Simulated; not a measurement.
One change: `CCB(C)O` becomes `CB(O)CO`.

PBE0-D4/def2-TZVP geometries, multiplicity 1. Each molecule was computed in one conformer, which needn't be the lowest.

```tsv
property	`CCB(C)O`
HOMO energy (PBE/def2-TZVPP) / eV	-6.71
HOMO–LUMO gap (PBE/def2-TZVPP) / eV	6.40
HOMO–LUMO gap (PBE0/def2-TZVPP) / eV	8.83
size of the dipole moment (ωB97M-V/def2-TZVPP) / D	1.50
HOMO energy (B3LYP/def2-TZVPP) / eV	-7.94
size of the dipole moment (PBE/def2-TZVPP) / D	1.44
```

**Question.** What does the change do to each property? (An estimate is asked.)

**Answer.** The program gave:
| property | `CB(O)CO` | shift |
| --- | --- | --- |
| HOMO energy (PBE/def2-TZVPP) / eV | -5.75 | 0.96 |
| HOMO–LUMO gap (PBE/def2-TZVPP) / eV | 5.14 | -1.26 |
| HOMO–LUMO gap (PBE0/def2-TZVPP) / eV | 7.79 | -1.04 |
| size of the dipole moment (ωB97M-V/def2-TZVPP) / D | 2.80 | 1.30 |
| HOMO energy (B3LYP/def2-TZVPP) / eV | -7.15 | 0.79 |
| size of the dipole moment (PBE/def2-TZVPP) / D | 2.68 | 1.24 |

With PBE0 the HOMO rises by 0.75 eV and the LUMO falls by 0.29 eV, so the gap narrows by about 1.04 eV. PBE moves the HOMO by 0.96 eV and ωB97M-V by 0.64 eV. Dipoles are sizes alone; their direction can turn.

B3LYP here is the variant with VWN-RPA as its local correlation; programs differ in this.

Positive LUMOs are unbound, so they and the gaps depend on the basis.

Wall times of runs on species here (12 to 14 atoms): PBE0-D4/def2-TZVPP single point (2 runs), 2.4 to 3 s each; B97M-V/def2-TZVPP single point, 9.5 s; wB97M-V/def2-TZVPP single point (2 runs), 9.5 to 12 s each; PBE0-D4/def2-TZVP relaxation (2 runs), 30 to 35 s each; PBE0-D4/def2-TZVP vibrational analysis, 3.1 min. They ran on 4 threads of Arm Neoverse V1 or Arm Neoverse V2. The hosts were shared with other jobs. The program was a development build.
